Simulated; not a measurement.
Dy6+, configuration [Kr] 4d10 4f6 5s2 5p4 5f2 (not the ground configuration).

All-electron calculation, scalar-relativistic Kohn-Sham, PBE, spin-polarised, spherical densities, point nucleus; open shells are filled with parallel spins first (spin-orbit coupling, left out, can overturn this in heavy ions). Program: a radial shooting solver on a logarithmic mesh with Libxc functionals.

Energy parts (hartree):
| part | energy |
|---|---|
| total | -12143.6578 |
| kinetic | 13104.6013 |
| electron-nucleus | -29468.4891 |
| Hartree | 4479.0294 |
| exchange-correlation | -258.7995 |

Orbitals (lengths in bohr, moments of r in powers of bohr; <r^-3> diverges for s and p1/2):
| orbital | occ. | eigenvalue (hartree) | <r^2> | <1/r> | <r^-3> |
|---|---|---|---|---|---|
| 1s up | 1 | -1976.407 | 0.0006092 | 74.58 | - |
| 1s down | 1 | -1976.400 | 0.0006092 | 74.58 | - |
| 2s up | 1 | -332.7903 | 0.009521 | 17.33 | - |
| 2s down | 1 | -332.7838 | 0.009520 | 17.33 | - |
| 2p up | 3 | -295.7422 | 0.007709 | 16.09 | 12810 |
| 2p down | 3 | -295.7340 | 0.007709 | 16.09 | 12810 |
| 3s up | 1 | -77.65005 | 0.06291 | 6.373 | - |
| 3s down | 1 | -77.52807 | 0.06278 | 6.380 | - |
| 3p up | 3 | -66.27954 | 0.06321 | 5.972 | 2720 |
| 3p down | 3 | -66.15713 | 0.06306 | 5.979 | 2727 |
| 3d up | 5 | -51.64939 | 0.05293 | 5.663 | 363.8 |
| 3d down | 5 | -51.55453 | 0.05276 | 5.670 | 364.9 |
| 4s up | 1 | -18.93362 | 0.3121 | 2.711 | - |
| 4s down | 1 | -18.67826 | 0.3123 | 2.708 | - |
| 4p up | 3 | -15.15474 | 0.3504 | 2.494 | 626.0 |
| 4p down | 3 | -14.90374 | 0.3508 | 2.491 | 623.6 |
| 4d up | 5 | -10.00505 | 0.4096 | 2.221 | 71.65 |
| 4d down | 5 | -9.75609 | 0.4104 | 2.217 | 71.29 |
| 4f up | 6 | -4.31635 | 0.5719 | 1.798 | 11.78 |
| 4f down | 0 | -4.06315 | 0.5805 | 1.790 | 11.71 |
| 5s up | 1 | -5.32962 | 1.522 | 1.149 | - |
| 5s down | 1 | -5.11617 | 1.539 | 1.141 | - |
| 5p up | 3 | -4.24704 | 1.878 | 1.021 | 120.6 |
| 5p down | 1 | -4.04576 | 1.911 | 1.011 | 117.8 |
| 5f up | 2 | -1.54829 | 5.958 | 0.5641 | 1.354 |
| 5f down | 0 | -1.41498 | 6.249 | 0.5482 | 1.265 |

The highest occupied level is 5f up at -42.131 eV. The configuration is held as typed, so some empty levels lie below it. The density falls to 0.001 e/bohr^3 at r = 3.78 bohr. Spin moment in Bohr magnetons: 10.

The calculation behind this took 0.35 s of wall time on one thread (processor not recorded).
